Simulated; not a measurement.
All-electron atom: Ra50+ in [Kr] 4d2.

Method: scalar-relativistic Kohn-Sham, PBE, spin-polarised, spherical densities, finite nucleus; open shells are filled with parallel spins first (spin-orbit coupling, left out, can overturn this in heavy ions); Fermi nuclear charge, rms radius 5.7211 fm; computed with a radial shooting solver on a logarithmic mesh with Libxc functionals.

Energy parts (eV):
part                       energy
total                  -630078.36
kinetic                 735046.76
electron-nucleus      -1480082.09
Hartree                 123971.86
exchange-correlation     -9014.90

Orbitals (lengths in bohr, moments of r in powers of bohr; r(90%) holds 90 % of the orbital's charge):
orbital  occ.  eigenvalue (eV)  r(90%)  <1/r>
1s up       1        -106710.2  0.0269  113.5
1s down     1        -106710.1  0.0269  113.5
2s up       1        -21724.44  0.0953  26.74
2s down     1        -21721.45  0.0953  26.74
2p up       3        -18722.49  0.0921  22.84
2p down     3        -18719.97  0.0921  22.84
3s up       1        -7244.201   0.229  10.02
3s down     1        -7242.677   0.229  10.02
3p up       3        -6394.696   0.237  8.914
3p down     3        -6392.981   0.236  8.915
3d up       5        -5629.220   0.221  8.309
3d down     5        -5626.666   0.221  8.309
4s up       1        -3367.131   0.444  4.809
4s down     1        -3359.112   0.444  4.808
4p up       3        -3054.167   0.466  4.385
4p down     3        -3046.288   0.467  4.383
4d up       2        -2750.486   0.471  4.096
4d down     0        -2742.613   0.472  4.094

The highest occupied level is 4d up at -2750.5 eV. The electron density at the nucleus is 4.851e+06 e/bohr^3 (large components only). Spin moment in Bohr magnetons: 2. Summed over all electrons, <r^2> = 1.691 bohr^2, which gives a Langevin (diamagnetic) susceptibility term of -1.34 x 10^-6 cm^3/mol. The density falls to 0.001 e/bohr^3 at r = 0.87 bohr.

Run time: the run behind this took 0.19 s on one thread (processor not recorded).
